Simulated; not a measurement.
Reactions of CH3BrFGa (`[CH3][Ga]([F])[Br]`).

Calculated with an electronic-structure code (gas phase, PBE0-D4/def2-TZVP geometries, no zero-point term in ΔE). CCSD(T)/CBS is the MP2 limit (def2-TZVPP, def2-QZVPP) plus CCSD(T) − MP2 in def2-TZVPP, frozen cores. This one scheme is used for every species, atoms too. For atomizations the MP2-based limit and the directly extrapolated one differ by several kJ/mol either way, and by 10 to 25 for some Ge, Se and Sn compounds, so smaller differences from it don't rank the levels. Open shells (•) are unrestricted, without spin–orbit coupling. Spin–orbit coupling would lower the free atoms: a little for C, F; clearly for Br, Ga. def2 core potentials past Kr. Bonds to Br, Ga, Te are less sure, by a few kJ/mol each and by 10 to 20 or more in all where they break to atoms, as the def2 sets lack core-valence functions. Scalar relativity is left out up to krypton. One conformer a species, not always the lowest.

(1) Order these by ΔE at CCSD(T)/CBS, lowest first. (An estimate is asked.)
A. `[CH3][Ga]([F])[Br]` + H₂S → `[F][Ga]([SH])[Br]` + CH₄
B. `[CH3][Ga]([F])[Br]` + H₂Te → `[CH3][Ga]([F])[TeH]` + HBr
C. `[CH3][Ga]([F])[Br]` → Br• + C• + F• + Ga• + 3 H•
D. `[CH3][Ga]([F])[Br]` + `COB(O)Br` → `COB(Br)OC` + `[F][GaH][Br]`
E. `[CH3][Ga]([F])[Br]` → `[CH2]` (triplet) + `[F][GaH][Br]`
F. `[CH3][Ga]([F])[Br]` + H₂S → `[CH3][Ga]([F])[SH]` + HBr
G. `[CH3][Ga]([F])[Br]` + HBr → `[CH3][Ga]([Br])[Br]` + H–F
H. `[CH3][Ga]([F])[Br]` + H₂ → `[F][GaH][Br]` + CH₄

Largest T1 diagnostic: 0.013, for Ga•.

Results:

(1) A (-85.3 kJ/mol), G (-46.7 kJ/mol), H (-18.4 kJ/mol), B (+14.5 kJ/mol), F (+38.1 kJ/mol), D (+101.7 kJ/mol), E (+484.8 kJ/mol), C (+2383.9 kJ/mol).

Wall-clock times of runs on species here (2 to 12 atoms): PBE0-D4/def2-TZVPP single point (15 runs), 0.05 to 3.8 s each on 2 to 4 threads, plus one NVIDIA H100 GPU for one of the runs; PBE0-D4/def2-TZVP vibrational analysis (15 runs), 0.15 s to 2.4 min each on 2 to 4 threads, plus one NVIDIA H100 GPU for one of the runs. They ran on various AMD EPYC, Arm Neoverse and Intel Xeon processors (where recorded). Some hosts and some GPUs were shared, and the program was a development build.
